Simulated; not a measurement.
Species: neutral xenon. Configuration: [Kr] 4d9.5 5s2 5p6 5d0.5 (fractional occupations, a model configuration). Method: Dirac Kohn-Sham, PBE, spin-unpolarised, spherical densities, finite nucleus; open shells fill j = l - 1/2 first; Fermi nuclear charge, rms radius 4.7859 fm; computed with a radial shooting solver on a logarithmic mesh with Libxc functionals.

Spin-orbit splittings of the eigenvalues, e(l+1/2) - e(l-1/2), with zeta = 2 splitting/(2l+1) and mean radii in bohr:

shell,occ.,splitting (eV),zeta (eV),<r> j=l-1/2,<r> j=l+1/2
2p,6,324.6,216.4,0.09621,0.1020
3p,6,61.67,41.12,0.2961,0.3078
3d,10,13.04,5.215,0.2787,0.2823
4p,6,12.39,8.263,0.7433,0.7707
4d,9.5,2.023,0.8093,0.8627,0.8732
5p,6,1.382,0.9211,2.134,2.237
5d,0.5,0.007416,0.002966,11.66,11.94
6p,0,0.03253,0.02168,10.31,10.71

Run time: the calculation behind this needed 0.26 s (wall time) on one thread of Arm Neoverse N1. The host was shared with other jobs.
